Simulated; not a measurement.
Reactions of C3H6F2Si, SMILES `C[SiH2]C(F)=CF`.

Program: an electronic-structure code. Geometries: PBE0-D4/def2-TZVP. ΔE: electronic, gas phase. CCSD(T)/CBS adds triple-zeta CCSD(T) − MP2 to the extrapolated MP2 energy (def2 sets, frozen cores). This one scheme is used for every species. Double bonds are as drawn, so ΔE can hold a change between cis and trans. Functionals use def2-TZVPP. B3LYP here is the variant with VWN-RPA as its local correlation; programs differ in this. Elements past krypton have def2 core potentials. For Ge, I, Te outer-core shells are correlated without core-valence functions, which leaves a few kJ/mol of doubt a bond. Scalar relativity is left out up to krypton. Each species was taken in one conformer, which may not be the lowest.

```tsv
reaction	MP2/CBS(def2) (eV)	CCSD/CBS(def2) (eV)	B2PLYP (eV)	B3LYP-D4 (eV)
`C[SiH2]/C(F)=C\F` + `[OH][GeH3]` → `C[SiH2][O][GeH3]` + `F/C=C/F`	-1.12	-1.14	-1.13	-1.10
`C[SiH2]/C(F)=C\F` + H₂O → `C[SiH2]O` + `F/C=C/F`	-0.89	-0.92	-0.96	-0.90
`C[SiH2]/C(F)=C\F` + `Cl[SiH](Cl)I` → `C[SiH2][SiH](Cl)Cl` + `F/C=C(/F)I`	1.52	1.46	1.41	1.34
`C[SiH2]/C(F)=C\F` + `C=C[NH][GeH3]` → `C[SiH2][NH][GeH3]` + `C=C/C(F)=C\F`	-1.06	-1.04	-0.99	-0.96
`C[SiH2]/C(F)=C\F` + H–F → `C[SiH2]F` + `F/C=C/F`	-1.36	-1.42	-1.47	-1.41
`C[SiH2]/C(F)=C\F` + `BN` → `BN[SiH2]C` + `F/C=C/F`	-0.44	-0.44	-0.41	-0.39
`C[SiH2]/C(F)=C\F` + `[SiH3][TeH]` → `C[SiH2][Te][SiH3]` + `F/C=C/F`	-0.81	-0.70	-0.63	-0.65
```

(1) Give the CCSD(T)/CBS values in the same order. (Estimate.)

Largest T1 diagnostic: 0.012, for `BN`.

Answers

(1) The program gave: -1.11, -0.88, 1.43, -1.03, -1.37, -0.42, -0.71 eV.

Wall-clock times of runs on species here (2 to 13 atoms): PBE0-D4/def2-TZVPP single point (18 runs), 0.15 to 5 s each; PBE0-D4/def2-TZVP vibrational analysis (17 runs), 0.8 s to 3.8 min each. They ran on 2 to 4 threads of various AMD EPYC, Arm Neoverse and Intel Xeon processors (where recorded). Some hosts were shared with other jobs. The program was a development build.
